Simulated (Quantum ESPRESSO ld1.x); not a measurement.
The numbers below are computed, except where a source is named.
All-electron atom: Tb3+ in [Xe] 4f8. Code: ld1.x of Quantum ESPRESSO 7.5. Model: Dirac Kohn-Sham, PBE, spin-unpolarised, spherical densities, point nucleus; open shells are shared between the two j in proportion to 2j + 1.

Normalised radial functions P(r) = r R(r) (large component), r in bohr:

```
   r/bohr * 4d5/2, o 5p3/2 (the largest magnitude, 1.4, reaches the edge; | marks zero, & curves that meet)
 0.001599                             &
 0.001847                             &
 0.002133                             &
 0.002463                             &
 0.002844                             &
 0.003285                             &
 0.003794                             &
 0.004417                             &
 0.005101                             &
 0.005891                             &
 0.006803                             &
 0.007857                             *o
 0.009074                             *o
  0.01048                             *o
   0.0121                             *o
  0.01409                             *o
  0.01627                             * o
  0.01879                             * o
   0.0217                             |*o
  0.02506                             |* o
  0.02894                             |* o
  0.03343                             | * o
   0.0386                             |  *o
  0.04494                             |   &
   0.0519                             |   o*
  0.05994                             |   o *
  0.06923                             |  o    *
  0.07995                             | o       *
  0.09233                             o           *
   0.1066                           o |             *
   0.1231                          o  |              *
   0.1434                        o    |              *
   0.1656                       o     |              *
   0.1912                       o     |           *
   0.2208                        o    |       *
    0.255                           o |*
   0.2945                       *     | o
   0.3401                *            |    o
   0.3928         *                   |       o
   0.4573    *                        |        o
   0.5281  *                          |       o
   0.6099   *                         |    o
   0.7044     *                       o
   0.8135          *            o     |
   0.9395               * o           |
    1.085             o     *         |
    1.253           o           *     |
    1.459           o              *  |
    1.685             o             * |
    1.946                o           *|
    2.247                    o        *
    2.595                       o     *
    2.997                         o   *
    3.461                           o *
    3.997                            o*
    4.653                             &
    5.374                             &
    6.207                             &
    7.168                             &
```

4d5/2: eigenvalue -176.39 eV, 1 radial node at r = 0.263 bohr, <r> = 0.626 bohr, 90 % of the charge inside 0.941 bohr. 5p3/2: eigenvalue -51.289 eV, 3 radial nodes at r = 0.0950, 0.277, 0.697 bohr, <r> = 1.53 bohr, 90 % of the charge inside 2.23 bohr.

Run time: the run behind this took 0.87 s (wall time) on one thread of Intel Xeon at 2.6 GHz. The host was shared with other jobs.
